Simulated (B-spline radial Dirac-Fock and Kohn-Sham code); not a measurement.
Method: relaxed Dirac-Fock hole states (ΔSCF) with Breit and QED corrections and a finite nucleus. Computed with a radial finite-basis atomic code. Correlation and solid-state effects are left out.

**Question.** Identify the element and charge state from the binding energies below (tabulated ground configuration; the least bound level is included).

| level | binding energy (eV) |
| --- | --- |
| K | 3662.2 |
| L1 | 432.0 |
| L2 | 349.2 |
| M1 | 82.04 |
| M2,3 | 61.73 |

**Answer.** K³⁺: Z = 19 with 16 electrons, [Ne] 3s2 3p4. The hydrogen-like estimate √(E/Ry) = 16.4 for the K level lies 2.6 below Z; the outermost level, at 61.73 eV, fixes the charge.

**Question.** An atom or ion in its tabulated ground configuration has these computed binding energies (the last is its least bound level). Which is it?

```csv
level,binding energy (eV)
1s,107379.9
3d5/2,3825.5
4s,1859.8
4d5/2,1224.4
4f5/2,897.5
4f7/2,888.5
5p,699.9
```

**Answer.** Ac²⁴⁺: Z = 89 with 65 electrons, [Kr] 4d10 4f14 5s2 5p3. The hydrogen-like estimate √(E/Ry) = 88.8 for the K level lies 0.2 below Z (screening lowers it, relativity raises it); the outermost level, at 699.9 eV, fixes the charge.

**Question.** An atom or ion in its tabulated ground configuration has these computed binding energies (the last is its least bound level). Which is it?

```
level  binding energy (eV)
    K              81091.9
   M1               3792.5
   M5               2566.4
   N4                705.4
   N5                687.0
   O1                423.5
 O2,3                369.4
```

**Answer.** Au¹⁶⁺: Z = 79 with 63 electrons, [Kr] 4d10 4f14 5s2 5p1. The hydrogen-like estimate √(E/Ry) = 77.2 for the K level lies 1.8 below Z (screening lowers it, relativity raises it); the outermost level, at 369.4 eV, fixes the charge.

**Question.** An atom or ion in its tabulated ground configuration has these computed binding energies (the last is its least bound level). Which is it?

```
level  binding energy (eV)
    K              14519.2
   L2               1922.0
   L3               1869.0
   M1                471.9
   M2                400.7
   M3                392.4
 M4,5                270.2
```

**Answer.** Kr⁹⁺: Z = 36 with 27 electrons, [Ar] 3d9. The hydrogen-like estimate √(E/Ry) = 32.7 for the K level lies 3.3 below Z; the outermost level, at 270.2 eV, fixes the charge.
